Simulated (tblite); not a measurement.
Species: C5H10B2F2S.
Atom-mapped SMILES: `[CH3:1][CH2:2][S:3][BH:4]/[C:5]([CH3:6])=[CH:7]\[B:8]([F:9])[F:10]` (hydrogens: H11, H12, H13 on C1; H14, H15 on C2; H16 on B4; H17, H18, H19 on C6; H20 on C7)

Computed with GFN2-xTB (tblite), gas phase: L-BFGS steps from a force-field or distance-geometry start until the largest atomic force falls under 0.01 eV/Å.

Step 55: E = -845.5353 eV
```
atom  x, y, z in Å  |  force x, y, z in eV/Å
C1      3.8227   -0.0407    0.5478   -0.036  -0.042  -0.001
C2      2.4189   -0.6203    0.5707   -0.071   0.041   0.001
S3      1.2850    0.4213   -0.4492   -0.088   0.013  -0.008
B4     -0.3056   -0.1843    0.0072    0.141   0.027  -0.044
C5     -1.6098    0.5064   -0.5039   -0.026  -0.029   0.073
C6     -1.5398    1.8671   -1.1296    0.034   0.010  -0.038
C7     -2.8153   -0.0830   -0.3362   -0.014  -0.087  -0.067
B8     -3.0975   -1.5178    0.1458   -0.015   0.010   0.012
F9     -4.2980   -1.8774    0.5729   -0.065  -0.021   0.004
F10    -2.2412   -2.5272    0.1184    0.002  -0.004   0.021
H11     3.7787    1.0460    0.5263    0.033  -0.035  -0.008
H12     4.3570   -0.3956   -0.3272    0.042   0.123  -0.087
H13     4.3790   -0.3416    1.4308   -0.004  -0.073   0.052
H14     2.0052   -0.6386    1.5774    0.023   0.053   0.009
H15     2.3916   -1.6270    0.1582    0.009  -0.024   0.006
H16    -0.3336   -1.0910    0.7426   -0.039   0.050   0.032
H17    -2.5229    2.2740   -1.3553   -0.029  -0.053   0.050
H18    -1.0049    2.5645   -0.4909    0.037   0.016   0.091
H19    -0.9750    1.7973   -2.0558    0.084  -0.018  -0.083
H20    -3.6997    0.4785   -0.6211   -0.017   0.044  -0.016
```

Step 56: E = -845.5382 eV
```
atom  x, y, z in Å  |  force x, y, z in eV/Å
C1      3.8180   -0.0388    0.5455    0.032  -0.056  -0.002
C2      2.4127   -0.6200    0.5703    0.003   0.020   0.027
S3      1.2795    0.4236   -0.4479   -0.030  -0.011  -0.011
B4     -0.3061   -0.1887    0.0071    0.083   0.055  -0.048
C5     -1.6099    0.5050   -0.5028   -0.045  -0.021   0.055
C6     -1.5345    1.8675   -1.1282    0.038  -0.008  -0.015
C7     -2.8163   -0.0850   -0.3394   -0.035  -0.036  -0.089
B8     -3.0988   -1.5188    0.1473   -0.017   0.028   0.008
F9     -4.2994   -1.8795    0.5741   -0.046  -0.017  -0.004
F10    -2.2383   -2.5246    0.1264   -0.010  -0.019   0.024
H11     3.7821    1.0492    0.5270   -0.018  -0.068   0.017
H12     4.3533   -0.3846   -0.3346   -0.003   0.096  -0.047
H13     4.3796   -0.3453    1.4258   -0.049  -0.057  -0.004
H14     2.0014   -0.6344    1.5797    0.040   0.053  -0.037
H15     2.3877   -1.6326    0.1645    0.002   0.081   0.017
H16    -0.3325   -1.0972    0.7389   -0.040   0.036   0.043
H17    -2.5165    2.2792   -1.3529   -0.013  -0.067   0.043
H18    -0.9982    2.5629   -0.4865    0.023  -0.015   0.062
H19    -0.9681    1.7963   -2.0548    0.057  -0.011  -0.044
H20    -3.7009    0.4765   -0.6307    0.028   0.016   0.007
```

Step 57: E = -845.5403 eV
```
atom  x, y, z in Å  |  force x, y, z in eV/Å
C1      3.8149   -0.0379    0.5448    0.040  -0.021  -0.014
C2      2.4080   -0.6164    0.5685    0.062  -0.005   0.028
S3      1.2769    0.4202   -0.4547    0.019   0.027  -0.043
B4     -0.3041   -0.1940    0.0009    0.006   0.045  -0.024
C5     -1.6095    0.5025   -0.5019   -0.047  -0.022   0.003
C6     -1.5294    1.8669   -1.1265    0.030  -0.019   0.019
C7     -2.8171   -0.0877   -0.3421    0.027   0.000  -0.062
B8     -3.1011   -1.5197    0.1480   -0.023   0.024   0.007
F9     -4.3028   -1.8798    0.5740   -0.018  -0.014  -0.013
F10    -2.2381   -2.5236    0.1324   -0.025  -0.025   0.028
H11     3.7848    1.0504    0.5264   -0.047  -0.061   0.036
H12     4.3529   -0.3777   -0.3355   -0.012   0.053  -0.051
H13     4.3737   -0.3465    1.4260   -0.040  -0.063  -0.005
H14     1.9976   -0.6239    1.5777    0.027   0.051  -0.018
H15     2.3842   -1.6331    0.1713    0.001   0.096   0.012
H16    -0.3307   -1.1032    0.7311   -0.034   0.027   0.050
H17    -2.5121    2.2809   -1.3463    0.010  -0.066   0.028
H18    -0.9912    2.5599   -0.4814    0.006  -0.045   0.027
H19    -0.9630    1.7960   -2.0547    0.023  -0.008   0.003
H20    -3.6994    0.4774   -0.6291   -0.004   0.028  -0.010
```

Step 58: E = -845.5421 eV
```
atom  x, y, z in Å  |  force x, y, z in eV/Å
C1      3.8140   -0.0387    0.5429    0.052  -0.008  -0.016
C2      2.4068   -0.6160    0.5703    0.076   0.002   0.009
S3      1.2744    0.4221   -0.4506    0.062   0.035  -0.046
B4     -0.3043   -0.1931    0.0027   -0.056   0.016   0.003
C5     -1.6104    0.5026   -0.4996   -0.019  -0.018  -0.047
C6     -1.5257    1.8668   -1.1262    0.013  -0.030   0.034
C7     -2.8182   -0.0899   -0.3483    0.034   0.033  -0.034
B8     -3.1019   -1.5200    0.1480   -0.025   0.010   0.000
F9     -4.3034   -1.8806    0.5755    0.001  -0.006  -0.020
F10    -2.2367   -2.5225    0.1369   -0.041  -0.017   0.029
H11     3.7841    1.0492    0.5276   -0.053  -0.038   0.056
H12     4.3503   -0.3693   -0.3428   -0.028   0.022  -0.026
H13     4.3748   -0.3507    1.4220   -0.036  -0.059  -0.030
H14     2.0001   -0.6238    1.5808    0.022   0.054  -0.017
H15     2.3821   -1.6320    0.1728   -0.004   0.081   0.006
H16    -0.3357   -1.1035    0.7314   -0.014   0.029   0.052
H17    -2.5101    2.2787   -1.3443    0.033  -0.050   0.010
H18    -0.9882    2.5598   -0.4789   -0.007  -0.064   0.000
H19    -0.9577    1.7947   -2.0551   -0.010  -0.003   0.051
H20    -3.6996    0.4768   -0.6362    0.002   0.013  -0.015
```

Question: Estimate the geometry and energy of step 59. (The exact step hangs on the optimiser's Hessian estimate; all steps are aligned on step 58, rigid shifts and turns removed.)

Answer: E = -845.5440 eV, largest force 0.092 eV/Å
```
atom  x, y, z in Å  |  force x, y, z in eV/Å
C1      3.8136   -0.0394    0.5401    0.033   0.016  -0.016
C2      2.4068   -0.6148    0.5728    0.054   0.017  -0.026
S3      1.2721    0.4237   -0.4471    0.078   0.033  -0.037
B4     -0.3057   -0.1927    0.0047   -0.075  -0.017   0.028
C5     -1.6119    0.5020   -0.4981    0.030  -0.012  -0.085
C6     -1.5211    1.8661   -1.1248   -0.010  -0.032   0.040
C7     -2.8196   -0.0922   -0.3565    0.026   0.040   0.008
B8     -3.1032   -1.5198    0.1475   -0.020  -0.011  -0.007
F9     -4.3038   -1.8816    0.5769    0.007   0.006  -0.026
F10    -2.2357   -2.5210    0.1436   -0.051  -0.008   0.028
H11     3.7816    1.0476    0.5305   -0.045   0.001   0.074
H12     4.3457   -0.3593   -0.3516   -0.025  -0.014  -0.019
H13     4.3748   -0.3567    1.4163   -0.004  -0.061  -0.034
H14     2.0035   -0.6215    1.5841    0.015   0.054  -0.008
H15     2.3795   -1.6293    0.1748   -0.008   0.044   0.001
H16    -0.3403   -1.1048    0.7322    0.003   0.041   0.047
H17    -2.5060    2.2771   -1.3420    0.038  -0.029  -0.007
H18    -0.9841    2.5584   -0.4757   -0.013  -0.076  -0.013
H19    -0.9516    1.7930   -2.0540   -0.030  -0.002   0.081
H20    -3.6999    0.4758   -0.6448   -0.004   0.009  -0.028
```

The energy changes by -0.0019 eV. The first-order estimate −F·Δx gives -0.0026 eV and the mean of the old and new forces, exact on a quadratic surface, -0.0020 eV. The step makes an angle of 69° with the force vector and moves no atom by more than 0.014 Å.

What follows is the cost of the whole relaxation. Time: 4.4 s. Hardware: Arm Neoverse N1, one thread, no GPU, shared host.
